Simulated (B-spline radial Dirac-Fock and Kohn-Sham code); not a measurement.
Calculated with a B-spline atomic structure program, using Dirac-Fock energy differences between relaxed states, corrected for Breit and QED terms. Electron correlation is not included.

Question: Identify the element and charge state from the binding energies below (tabulated ground configuration; the least bound level is included).

```tsv
level	binding energy (eV)
L2	16204.6
L3	14164.2
M1	5203.8
M2	4913.5
M4	3978.6
N1	2186.2
N4,5	1694.8
```

Answer: Tl³⁶⁺: Z = 81 with 45 electrons, [Kr] 4d9.

Question: An atom or ion in its tabulated ground configuration has these computed binding energies (the last is its least bound level). Which is it?

```tsv
level	binding energy (eV)
L1	22110.2
L2	21295.0
M2	5531.7
N2	1618.4
N5	1077.2
N7	715.2
O4,5	406.8
```

Answer: U¹⁷⁺: Z = 92 with 75 electrons, [Xe] 4f14 5d7.

Question: Identify the element and charge state from the binding energies below (tabulated ground configuration; the least bound level is included).

```csv
level,binding energy (eV)
1s,118566.6
3s,8402.8
3p3/2,7135.8
4s,3924.2
4p1/2,3754.8
4p3/2,3456.2
4d,3189.0
```

Answer: U⁵⁴⁺: Z = 92 with 38 electrons, [Kr] 4d2. The hydrogen-like estimate √(E/Ry) = 93.4 for the K level lies 1.4 above Z (screening lowers it, relativity raises it); the outermost level, at 3189.0 eV, points to the charge.

Question: Identify the element and charge state from the binding energies below (tabulated ground configuration; the least bound level is included).

```
level  binding energy (eV)
    K              59056.0
   L1              11308.2
   L3               9909.7
   M1               3699.6
   M2               3487.7
   M5               2894.8
 N2,3               1586.0
```

Answer: Er³⁶⁺: Z = 68 with 32 electrons, [Ar] 3d10 4s2 4p2. The hydrogen-like estimate √(E/Ry) = 65.9 for the K level lies 2.1 below Z (screening lowers it, relativity raises it); the outermost level, at 1586.0 eV, points to the charge.
